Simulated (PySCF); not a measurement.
CH₂F, doublet, at a GFN2-xTB geometry.

The PySCF input:
```python
from pyscf import gto, scf, mp

mol = gto.M(
    atom='''
C     0.000523    0.460216    0.460789
F    -0.001164   -0.454655   -0.507354
H    -0.950817    0.654526    0.912573
H     0.958153    0.676078    0.888879
''',
    basis='def2-tzvp',
    charge=0,
    spin=1,
    verbose=4,
)

mf = scf.UHF(mol)
mf.kernel()

pt = mp.MP2(mf, frozen=1)
pt.kernel()
print('E(MP2) = %.10f' % pt.e_tot)
```

### Question
What does this run give for the SCF-reference dipole moment, nuclear repulsion energy, SCF-reference Mulliken (on the basis functions themselves) charges in atom order, number of basis functions, SCF-reference HOMO energy?

### Answer

The SCF-reference dipole moment is 1.63 D and the nuclear repulsion energy is 32.3361 Eh. The SCF-reference Mulliken (on the basis functions themselves) charges in atom order is C1 0.02, F2 -0.27, H3 0.13, H4 0.13. The number of basis functions is 74 and the SCF-reference HOMO energy is -10.47 eV.

These values belong to the state on which the SCF converged, which isn't shown to be the lowest.
